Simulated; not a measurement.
Values are calculated unless marked as measured or tabulated.
Task: These are the eigenvalues of the occupied orbitals of an atom or ion with whole-number occupations (eV). Level of theory: scalar-relativistic Kohn-Sham, RPBE, spin-unpolarised, spherical densities, finite nucleus; Fermi nuclear charge, rms radius of each element as measured or else 0.836 A^(1/3) + 0.57 fm (a radial shooting solver on a logarithmic mesh with Libxc functionals).

orbital  eigenvalue
1s        -104139.0
2s        -19153.70
2p        -16149.09
3s        -4763.220
3p        -3918.626
3d        -3133.423
4s        -1180.380
4p        -903.8829
4d        -607.9311
4f        -288.0738
5s        -257.6257
5p        -175.0930
5d         -84.5699
6s         -49.5042
6p         -30.5894
6d         -12.8310

Which element is it, and in what charge state? The configuration may be excited.

Result: Z = 88, radium, charge +2: Ra2+ in [Hg] 6p5 6d1. The list shows which subshells hold electrons but not how many an open one holds; the 1s level, -3827 hartree, gives Z - s = 87.5 by -(Z - s)^2/2, which with screening and relativity narrows Z to a few neighbours, and the depths of the outer levels then fix element, charge and occupations together.

The calculation behind this took 0.18 s (wall time) on one thread (processor not recorded).
